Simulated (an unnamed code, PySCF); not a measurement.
Torsion H4–C1–B2–Br3 in CH4BBr (SMILES CBBr); at each angle all else is relaxed with GFN2-xTB, and the levels are single points there.
Geometry at 0° (charge 0, multiplicity 1):
```xyz
7

C     -0.73900    -0.07537    -0.04808
B      0.64656     0.53166     0.36570
Br     1.42357     1.91531    -0.61131
H     -1.18430     0.37756    -0.93209
H     -1.45709     0.01323     0.76893
H     -0.64961    -1.14735    -0.23244
H      1.23205     0.13249     1.30085
```

On the grid 0° to 120°, 60° is the highest and 0° the lowest point at MP2/CBS(cc-pVTZ, cc-pVQZ) + ΔCCSD(T)/cc-pVTZ.

Cores are frozen in the correlated methods. Filled d and f shells under p-block atoms count as core. CBS(a, b) extrapolates the correlation energy as X⁻³ and adds the Hartree–Fock energy of set b.

Codes used: unnamed code (Gaussian orbitals); PySCF for the dispersion terms.

PBE/def2-TZVPP gives 0.45 kcal/mol for the energy at 60° less that at 0°.

Task: Predict the shift from PBE, with its sign, for: PBE-D3(BJ)/def2-TZVPP, r2SCAN/def2-TZVPP, B3LYP/def2-TZVPP, wB97M-V/def2-TZVPP, MP2/CBS(cc-pVTZ, cc-pVQZ), MP2/CBS(cc-pVTZ, cc-pVQZ) + ΔCCSD(T)/cc-pVTZ.

Result: PBE-D3(BJ)/def2-TZVPP -0.02; r2SCAN/def2-TZVPP -0.07; B3LYP/def2-TZVPP -0.03; wB97M-V/def2-TZVPP -0.14; MP2/CBS(cc-pVTZ, cc-pVQZ) -0.09; MP2/CBS(cc-pVTZ, cc-pVQZ) + ΔCCSD(T)/cc-pVTZ -0.08 kcal/mol. 0 of 6 lie above PBE; the widest gap is to wB97M-V/def2-TZVPP.

The unnamed code is a quantum-chemistry and plane-wave program.
